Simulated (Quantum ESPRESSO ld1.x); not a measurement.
All-electron atom: Fr62+ in [Ar] 3d7.

All-electron calculation, Dirac Kohn-Sham, revPBE, spin-unpolarised, spherical densities, point nucleus; open shells fill j = l - 1/2 first. Program: ld1.x of Quantum ESPRESSO 7.5.

Energy parts (hartree):
total: -20680.93
kinetic: 25249.23
electron-nucleus: -48548.73
Hartree: 2893.52
exchange-correlation: -274.95

Orbitals (lengths in bohr, moments of r in powers of bohr; <r^-3> diverges for s and p1/2; r(max) is where P^2 peaks):
1s1/2: occ. 2; eigenvalue (hartree) -3874.7796; r(max) 0.0090; <r^4> 2.615e-07; <1/r> 111.7
2s1/2: occ. 2; eigenvalue (hartree) -831.1761; r(max) 0.053; <r^4> 0.00003582; <1/r> 28.01
2p1/2: occ. 2; eigenvalue (hartree) -806.5461; r(max) 0.038; <r^4> 0.00002078; <1/r> 27.89
2p3/2: occ. 4; eigenvalue (hartree) -698.6955; r(max) 0.046; <r^4> 0.00003586; <1/r> 21.46; <r^-3> 29150
3s1/2: occ. 2; eigenvalue (hartree) -306.7452; r(max) 0.145; <r^4> 0.001124; <1/r> 10.61
3p1/2: occ. 2; eigenvalue (hartree) -296.3726; r(max) 0.135; <r^4> 0.0009456; <1/r> 10.51
3p3/2: occ. 4; eigenvalue (hartree) -269.8613; r(max) 0.150; <r^4> 0.001364; <1/r> 8.803; <r^-3> 7717
3d3/2: occ. 4; eigenvalue (hartree) -254.4375; r(max) 0.116; <r^4> 0.0008294; <1/r> 8.673; <r^-3> 1378
3d5/2: occ. 3; eigenvalue (hartree) -248.7242; r(max) 0.120; <r^4> 0.0009226; <1/r> 8.311; <r^-3> 1096
4s1/2: occ. 0; eigenvalue (hartree) -156.2071; r(max) 0.301; <r^4> 0.01423; <1/r> 5.305
4p1/2: occ. 0; eigenvalue (hartree) -151.6846; r(max) 0.293; <r^4> 0.01350; <1/r> 5.239
4p3/2: occ. 0; eigenvalue (hartree) -141.9991; r(max) 0.318; <r^4> 0.01757; <1/r> 4.618; <r^-3> 2919

The highest occupied level is 3d5/2 at -6768.1 eV. For comparison, the ionisation energy in NIST's Atomic Spectra Database is 6849 eV (theoretical). In exact Kohn-Sham theory the highest level is minus the ionisation energy, but local and semilocal functionals leave it too shallow, through self-interaction and a potential that decays too fast; potentials with the right tail come closer. The density falls to 0.001 e/bohr^3 at r = 0.53 bohr. Summed over all electrons, <r^2> = 0.4153 bohr^2, which gives a Langevin (diamagnetic) susceptibility term of -0.329 x 10^-6 cm^3/mol.

Beside tabulated values, note that spin-unpolarised runs miss the spin-polarisation part of the exchange energy of open shells.

Cost: the calculation behind this took 1.5 s (wall time) on one thread (processor not recorded).
